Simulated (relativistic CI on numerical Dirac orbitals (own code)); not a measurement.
# What each ingredient does to the levels of Cn¹¹¹⁺

Base calculation: Dirac-Coulomb-Breit CI, separate exchange-only KLI orbitals for each configuration, model QED (radiative potential, 1s self-energy scaled to tabulated hydrogen-like ionisation energies up to Z = 110 and extrapolated).

Configurations in the expansion: 1s, 2s, 2p, 3s, 3p, 3d, 4s, 4p, 4d, 4f, 5s, 5p, 5d, 5f, 5g, 6s, 6p, 6d. Levels of other configurations are missing.

The lowest level and the first level of each name with at least 55 % of one term (blank where a level has no safe partner in the second run):

| Level | Base (eV) | Shift (eV) |
| --- | --- | --- |
| 1s 2S_1/2 | 0 | 0 |
| 2p 2P°_1/2 | 157089 | -29124 |
| 2s 2S_1/2 | 157477 | -29507 |
| 2p 2P°_3/2 | 169731 | -41765 |
| 3p 2P°_1/2 | 190434 | -38764 |
| 3s 2S_1/2 | 190546 | -38875 |
| 3d 2D_3/2 | 194192 | -42523 |
| 3p 2P°_3/2 | 194200 | -42531 |
| 3d 2D_5/2 | 194990 | -43320 |
| 4p 2P°_1/2 | 201490 | -41524 |
| 4s 2S_1/2 | 201535 | -41568 |
| 4d 2D_3/2 | 203039 | -43073 |
| 4p 2P°_3/2 | 203042 | -43076 |
| 4f 2F°_5/2 | 203379 | -43413 |
| 4d 2D_5/2 | 203380 | -43414 |
| 4f 2F°_7/2 | 203536 | -43570 |
| 5p 2P°_1/2 | 206365 | -42559 |
| 5s 2S_1/2 | 206388 | -42581 |
| 5d 2D_3/2 | 207141 | -43335 |
| 5p 2P°_3/2 | 207143 | -43337 |
| 5f 2F°_5/2 | 207316 | -43510 |
| 5d 2D_5/2 | 207316 | -43510 |

(1) One thing was changed in a second run, which moved the levels as shown. Which?
A. Breit term removed
B. non-relativistic limit
C. QED terms removed
D. configuration mixing switched off

Results:

(1) B. Non-relativistic limit. Without relativity the fine structure collapses and s electrons lose their extra binding.

Time and hardware: of two timed runs behind this, the shorter took 0.16 s of wall time and the longer 0.98 s, on one thread (processor not recorded).
